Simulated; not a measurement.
# Ligand exchange: CH6Cl2Si2 + CH2ClF → CH7ClSi2 + CHCl2F

Species: CH6Cl2Si2 `Cl[SiH2]C[SiH2]Cl`, singlet; CH2ClF (chlorofluoromethane) `FCCl`, singlet; CH7ClSi2 `[SiH3]C[SiH2]Cl`, singlet; CHCl2F (dichlorofluoromethane) `FC(Cl)Cl`, singlet. The partners trade Cl for H: Si–Cl and C–H bonds give way to Si–H and C–Cl.

Shapes, held fixed at every level: PBE0-D4/def2-TZVP. Flexible molecules stand in one conformer, not always the lowest. Programs: an electronic-structure code. The zero-point and thermal change to 298 K, harmonic and unscaled (PBE0-D4/def2-TZVP), is -10.2 kJ/mol.

```tsv
level	kind	ΔH(298 K) (kJ/mol)	less CCSD(T)/CBS estimate	core time (sum over the molecules)
SPW92/def2-TZVPP	LDA	+136.3	-21.4	20 s
B3LYP-D4/def2-TZVPP	global hybrid	+153.6	-4.1	75 s
r2SCAN0-D4/def2-TZVPP	global hybrid	+158.8	+1.1	78 s
wB97M-V/def2-TZVPP	range-separated hybrid	+154.7	-3.0	2.6 min
wB97X-V/def2-TZVPP	range-separated hybrid	+153.4	-4.3	1.9 min
B2PLYP/def2-TZVPP	double hybrid	+156.3	-1.4	83 s
MP2/def2-SVP	perturbation theory	+146.8	-10.9	–
CCSD(T)/CBS estimate	coupled cluster or CI	+157.7	0.0	14 min
```

The highest level, CCSD(T)/CBS estimate, gives ΔH(298 K) = +157.7 kJ/mol; the levels span +136.3 to +158.8. The column of differences is taken from that level and isn't an error. No measured value is set beside it here. The CBS estimate extrapolates MP2 from def2-TZVPP and def2-QZVPP and adds CCSD(T) − MP2 in the triple-zeta set, cores frozen. Core time is wall time times threads, on shared x86 and Arm servers, and rough.

Cost: 32 of the runs behind this (inputs of 5 to 11 atoms) took 0.35 s to 3.5 min of wall time each (median 6 s), on 2 to 4 threads of Arm Neoverse V2 (where recorded), plus one NVIDIA H100 GPU for one of the runs. Some hosts and some GPUs were shared, so the times are rough. The program was a development build.
